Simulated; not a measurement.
Input file for `C[O][Al]([NH2])[SiH3]`:

```yaml
crystal:
  periodic: [false, false, false]
  atoms:
    - {symbol: C, position_ang: [-2.274148, 0.142990, -0.586168]}
    - {symbol: O, position_ang: [-1.185989, -0.729159, -0.595432]}
    - {symbol: Al, position_ang: [0.426359, -0.621602, -0.103007]}
    - {symbol: N, position_ang: [1.429221, -2.051637, -0.337479]}
    - {symbol: Si, position_ang: [1.320069, 1.427241, 0.888389]}
    - {symbol: H, position_ang: [-2.028796, 1.124799, -0.158643]}
    - {symbol: H, position_ang: [-2.639953, 0.305011, -1.605942]}
    - {symbol: H, position_ang: [-3.095728, -0.280987, 0.001398]}
    - {symbol: H, position_ang: [1.116071, -2.920488, -0.739451]}
    - {symbol: H, position_ang: [2.401737, -2.108765, -0.084491]}
    - {symbol: H, position_ang: [2.760855, 1.291440, 1.247048]}
    - {symbol: H, position_ang: [1.203291, 2.585512, -0.044194]}
    - {symbol: H, position_ang: [0.587410, 1.800945, 2.132772]}
basis:
  gaussian: {orbitals: def2-TZVPP}
correlation: {method: ccsd_t}
```

```sh
$ dft run in.yaml --threads 4 --pin off --events-out ev --progress --plain --max-ram 10444MiB
```

The program prints (abridged):

```
Functional definition: HF
1687 factors; integrals over basis functions are off by at most 1.2e-3 eV
mean field evaluation 1: about -19119.8529 eV, gradient 5.1e1 eV
mean field evaluation 2: about -19120.0527 eV, gradient 5.2e1 eV
mean field evaluation 4: about -19125.8168 eV, gradient 4.4e0 eV
mean field evaluation 8: about -19125.9144 eV, gradient 4.0e-1 eV
mean field evaluation 16: about -19125.9151 eV, gradient 1.1e-6 eV
mean field -19125.91507598 eV, -702.8644150314 hartree, gradient 1.1e-6 eV, S^2 0.000000; 0 other end points of the search recorded, 0 dependent functions left out
13 core orbitals not correlated: weight in the atoms' cores, before any rotation towards them, 1.000 or more for the frozen orbitals, at most 0.000 for the correlated occupied ones
reference -19125.91507598 eV, -702.8644150314 hartree; 15, 15 occupied and 261, 261 virtual orbitals, 1687 factors
second order -22.61747105 eV of doubles, -0.00000000 eV of singles
cycle   1  -23.31873565 eV  change   -7.0e-1 eV  update   1.1e-1
cycle   2  -23.91276715 eV  change   -5.9e-1 eV  update   3.3e-2
cycle   3  -24.04934169 eV  change   -1.4e-1 eV  update   1.8e-2
cycle   4  -24.03688493 eV  change    1.2e-2 eV  update   4.6e-3
cycle   5  -24.03514523 eV  change    1.7e-3 eV  update   2.2e-3
cycle   6  -24.03572108 eV  change   -5.8e-4 eV  update   6.6e-4
cycle   7  -24.03528533 eV  change    4.4e-4 eV  update   2.4e-4
cycle   8  -24.03520989 eV  change    7.5e-5 eV  update   7.4e-5
cycle   9  -24.03523825 eV  change   -2.8e-5 eV  update   2.8e-5
perturbative correction -0.86996424 eV, -0.0319705961 hartree
Total energy: -19150.82027847 eV, -703.7796643415 hartree
```

Hardware: 4 threads of an Arm Neoverse V1 on a shared host. Wall time 4.2 min, peak host memory 8.6 GiB.

Correlation energy per correlated electron: -0.830 eV. T1 diagnostic: 0.0126.
